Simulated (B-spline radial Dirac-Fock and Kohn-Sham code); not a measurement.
## Conversion-electron coefficients: Lv, 12.5 keV

Z = 116 (livermorium), transition energy 12.5 keV. The computed values come from a radial atomic solver: a Dirac-Hartree-Slater potential of the neutral atom with a Latter tail (no hole, which puts coefficients of high multipoles low close above an edge), finite nucleus with surface currents. The K shell is not open to conversion at this energy. Subshells that would emit electrons below 1 keV are left out.

```tsv
subshell	electron energy (keV)	E1	E2	M1	M2	M3
M2	1.06	0.439	308000	1090	69100	1.72e+06
M3	4.34	2.06	248000	9.06	1.13e+06	2.25e+09
M4	5.14	2.59	4810	1.87	29400	2.00e+07
M5	5.68	3.21	1310	0.793	418	7.46e+07
total		11.7	805000	3540	2.58e+06	3.53e+09
```

**Question.** For a pure E2 transition, what fraction of decays emits a photon?

**Answer.** 1/(1 + α) = 1.24e-06 with the total α = 805000; the total includes the outer subshells that are not listed.
